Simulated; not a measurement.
Reactions of `[CH3][SnH2][GaH2]`.

Calculated with an electronic-structure code (gas phase, PBE0-D4/def2-TZVP geometries, no zero-point term in ΔE). CBS: MP2 limit from def2 TZ/QZ plus the TZ coupled-cluster correction, frozen cores. This one scheme is used for every species, atoms too. DFT in def2-TZVPP. No spin–orbit coupling; open shells (•) take unrestricted orbitals. Spin–orbit coupling would lower the free atoms: a little for C; clearly for Ga; strongly for Sn. Elements past krypton have def2 core potentials. Bonds to Ga, Sn are less sure, by a few kJ/mol each and by 10 to 20 or more in all where they break to atoms, as the def2 sets lack core-valence functions. Scalar relativity is left out up to krypton. One conformer a species, not always the lowest. Close contacts that the SMILES don't draw, and that count in the energies: Ga···O 2.19 Å in `OP[SiH2][GaH2]`.

```csv
reaction,r2SCAN-D4 (kcal/mol),PBE-D4 (kcal/mol),CCSD(T)/CBS(def2) (kcal/mol)
`[CH3][SnH2][GaH2]` + `C=C=N` → `N=C=[CH][GaH2]` + `[CH3][SnH3]`,1.6,3.3,3.1
`[CH3][SnH2][GaH2]` + `CCO` → `CC[O][SnH2][CH3]` + `[GaH3]`,7.5,9.7,7.4
`[CH3][SnH2][GaH2]` + H–F → `[CH3][SnH2][F]` + `[GaH3]`,-3.7,-0.8,-0.7
`[CH3][SnH2][GaH2]` → C• + Ga• + 7 H• + Sn•,659.3,654.5,664.9
`[CH3][SnH2][GaH2]` + `[OH][AlH2]` → `[CH3][SnH2][O][AlH2]` + `[GaH3]`,4.4,7.1,4.3
`[CH3][SnH2][GaH2]` + H₂ → `[GaH2][SnH3]` + CH₄,-11.4,-10.7,-9.5
`[CH3][SnH2][GaH2]` + `BC` → `C[BH][SnH2][GaH2]` + CH₄,-7.8,-8.7,-6.4
`[CH3][SnH2][GaH2]` + `OP[SiH3]` → `OP[SiH2][GaH2]` + `[CH3][SnH3]`,-1.9,-1.8,-0.3
`[CH3][SnH2][GaH2]` + `BCl` → `Cl[BH][GaH2]` + `[CH3][SnH3]`,15.2,15.0,16.4
`[CH3][SnH2][GaH2]` + `[SH][GaH2]` → `C[S][GaH2]` + `[GaH2][SnH3]`,9.1,8.4,10.7
```

Largest T1 diagnostic: 0.015, for `N=C=[CH][GaH2]`.

Wall times of runs on species here (2 to 15 atoms): PBE-D4/def2-TZVPP single point (22 runs), 0.1 to 16 s each on 2 to 4 threads, plus one NVIDIA H100 GPU for 2 of the runs; PBE0-D4/def2-TZVP vibrational analysis (19 runs), 0.15 s to 4.2 min each on 2 to 4 threads, plus one NVIDIA H100 GPU for 2 of the runs. They ran on various AMD EPYC, Arm Neoverse and Intel Xeon processors (where recorded). Some hosts and some GPUs were shared, and the program was a development build.
